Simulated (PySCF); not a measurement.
## Radial density of Lr(60+) (lawrencium, charge +60)

M06, [Kr] 4d7, high-spin 4F determinant. Computed with PySCF 2.14 in an uncontracted even-tempered set (18 s from 9.2 bohr⁻², ratio 2.5; 14 p from 12 bohr⁻², ratio 2.5; 8 d from 12 bohr⁻², ratio 2.5; 4 f from 55 bohr⁻², ratio 2.7; 3 g from 82 bohr⁻², ratio 2.7), with scalar relativity by spin-free X2C-1e.

```csv
r (bohr),4πr²ρ (e/bohr),4πr²(ρα − ρβ)
0.0112,139.8,0.0127
0.0189,147.8,0.1353
0.0317,207.6,1.0431
0.0534,169.9,4.4760
0.0898,190.1,5.4209
0.151,110.0,0.5106
0.254,85.12,15.0998
0.427,12.68,2.6536
0.719,0.03936,0.0108
```

Densities and radii are taken from the X2C orbitals without a picture-change correction, which distorts them close to the nucleus.

Spin-orbit coupling is strong in this species (close to jj coupling), so the high-spin LS determinant is a model state, not a physical level.
